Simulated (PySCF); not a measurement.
Isomers of C7H12O2, mass 128.084 u with the commonest isotopes. Method used: PySCF 2.14.0, PBE0-D3(BJ)/def2-SVP geometry optimisation, gas phase. One conformer each, none proved a minimum here; rigid rotors.

Question: Order these by rotational constant A, smallest first.
A. `[CH3:1][CH:2]([CH3:3])[C@H:4]([CH3:5])[C:6](=[O:7])[CH:8]=[O:9]` with C1–C2–C4–C5 -52°, C2–C4–C6–O7 31°, C4–C6–C8–O9 5°
B. `CC(C)(C)[C@@H]1COC1=O`
C. `[CH2:1]=[C:2]([CH3:3])[C:4](=[O:5])[O:6][CH:7]([CH3:8])[CH3:9]` with C1–C2–C4–O5 1°, C2–C4–O6–C7 180°, C4–O6–C7–C8 -82°

Answer: A (2381 MHz), B (2500 MHz), C (2976 MHz).

Question: Order these by rotational constant C, smallest first.
A. `CC(C)(C)[C@@H]1COC1=O`
B. `[CH3:1][CH:2]([CH3:3])[C@H:4]([CH3:5])[C:6](=[O:7])[CH:8]=[O:9]` with C1–C2–C4–C5 -52°, C2–C4–C6–O7 31°, C4–C6–C8–O9 5°
C. `[CH2:1]=[C:2]([CH3:3])[C:4](=[O:5])[O:6][CH:7]([CH3:8])[CH3:9]` with C1–C2–C4–O5 1°, C2–C4–O6–C7 180°, C4–O6–C7–C8 -82° (isopropyl methacrylate)

Answer: C (841.3 MHz), B (965.3 MHz), A (1123 MHz).

Question: Order these by out-of-plane moment Σ m c² = (Ia + Ib − Ic)/2, largest first.
A. `[CH3:1][CH:2]([CH3:3])[C@H:4]([CH3:5])[C:6](=[O:7])[CH:8]=[O:9]` with C1–C2–C4–C5 -52°, C2–C4–C6–O7 31°, C4–C6–C8–O9 5°
B. `[CH2:1]=[C:2]([CH3:3])[C:4](=[O:5])[O:6][CH:7]([CH3:8])[CH3:9]` with C1–C2–C4–O5 1°, C2–C4–O6–C7 180°, C4–O6–C7–C8 -82° (isopropyl methacrylate)
C. `CC(C)(C)[C@@H]1COC1=O`

Answer: A (77.04 u·Å²), C (60.30 u·Å²), B (36.87 u·Å²).

```tsv
SMILES	point group	Ia (u·Å²)	Ib (u·Å²)	Ic (u·Å²)	κ	μa (D)	μb (D)	μc (D)
CC(C)(C)[C@@H]1COC1=O	C1	202.18	368.34	449.94	-0.64	3.05	2.56	0.81
CC(C)[C@H](C)C(=O)C=O	C1	212.23	465.36	523.52	-0.83	0.96	0.65	0.03
C=C(C)C(=O)OC(C)C	C1	169.79	504.66	600.73	-0.85	0.54	1.76	0.43
```

Cost: 3 timed runs behind this (PBE0-D3(BJ)/def2-SVP geometry optimisation; inputs of 21 atoms) took 2.9 to 3.4 min of wall time each, on one thread of Intel Xeon at 2.7 GHz (where recorded). Some hosts were shared with other jobs, which can slow a run.
